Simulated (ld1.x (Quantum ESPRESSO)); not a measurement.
# PBEsol PAW dataset for boron (B), non-relativistic all-electron reference.

B (Z = 5), PAW, made with ld1.x (Quantum ESPRESSO) 7.5 (PBEsol, non-relativistic). Core [He], reference 2s2 2p1. Waves: 2s (bound): rcut 1.05, rcutus 1.25 bohr; 2s channel at 0.55 Ry: rcut 1.05, rcutus 1.25 bohr; 2p (bound): rcut 1.55, rcutus 2.10 bohr; 2p channel at 3 Ry: rcut 1.55, rcutus 2.10 bohr. Local part: all-electron potential smoothed inside 1.70 bohr (lloc = -1). Core correction: Bessel-smoothed model core, default radius (core density twice the valence density). Augmentation charge: BG, radius 1.00 bohr.

All-electron outer shells of the reference configuration (PBEsol, non-relativistic, ld1.x):

| shell | level (eV) | outermost node (bohr) | outermost maximum (bohr) |
| --- | --- | --- | --- |
| 2s | -9.36 | 0.46 | 1.52 |
| 2p | -3.56 | – | 1.59 |

**Question.** Does the generator finish with these settings?

**Answer.** Yes, a potential is produced and its reference levels are reproduced.

**Question.** Estimate the cutoffs (Ry, on a coarse ladder) from which the occupation-weighted sum of valence levels, in a spherical-Bessel basis at the reference potential, stays within 10 and 1 mRy of its value at 400 Ry.

**Answer.** 18 Ry and 25 Ry.

**Question.** Does the potential have ghost states?

**Answer.** No extra level below or beside the all-electron valence levels (s, p, d, f tested).

**Question.** Is the overlap operator S = 1 + Σ q|β⟩⟨β| positive definite (Bessel basis up to 400 Ry)?

**Answer.** Yes: its lowest eigenvalue is 0.43 (p channel).

**Question.** Which valence shell sets the plane-wave cutoff?

**Answer.** 2s: its level needs 21 Ry to come within 1 mRy, against 15 Ry for 2p.

Test run stopped at test 1 of 7 (negative rho).

Timing: the calculation behind this took 0.88 s of wall time on one thread (processor not recorded).
